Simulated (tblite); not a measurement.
Problem. Give a GFN2-xTB geometry of `c1cc(-c2ncncn2)c2nsnc2c1`.

Solution. 
Z-matrix in Å and degrees, rows numbered from 1:
```
C 
C   1  1.4031
C   2  1.3809  1  122.43
C   3  1.4561  2  120.42  1   180.00
N   4  1.3321  3  119.17  2  -179.88
C   5  1.3154  4  115.65  3  -179.88
N   6  1.3245  5  125.69  4    -0.06
C   7  1.3241  6  114.15  5    -0.02
N   8  1.3150  7  125.72  6     0.09
C   3  1.4161  2  117.56  1     0.02
N  10  1.3300  3  128.74  2   179.96
S  11  1.6031 10  108.87  3  -179.96
N  12  1.6048 11   98.84 10    -0.02
C  13  1.3348 12  108.52 11     0.01
C   1  1.3698  2  121.59  3    -0.01
H   1  1.0794  2  118.71  3   179.99
H   2  1.0789  1  119.77  3  -180.00
H   6  1.0832  5  117.16  4   179.96
H   8  1.0837  7  117.23  6  -179.89
H  15  1.0782  1  122.37  2   179.98
```

Of the pairs four or more bonds apart, N9···H17 is among the closest relative to their van der Waals radii: 2.39 Å, 87 % of the sum of Bondi's values. N13 (pyridine-type nitrogen) is bent (angle 108.5°). The 8 C–N bonds span 1.315 Å (C8–N9, aromatic) to 1.339 Å (C4–N9, aromatic), a spread of 0.024 Å. N11 (pyridine-type nitrogen) is bent (angle 108.9°).

Computed geometry: GFN2-xTB, gas phase.

Point group: Cs (tolerance 0.08 Å). Its lowest GFN2-xTB frequency is 15 cm⁻¹, too small to tell a flat minimum from a shallow saddle. The numbers are those of one conformer (C2–C3–C4–N5 180°).

Wall times with 20 atoms in the input: GFN2-xTB geometry optimisation, 0.62 s; GFN2-xTB harmonic vibrations run, 2.1 s. They ran on one thread of Arm Neoverse N1. This isn't a like-for-like benchmark. The hosts were shared with other jobs.
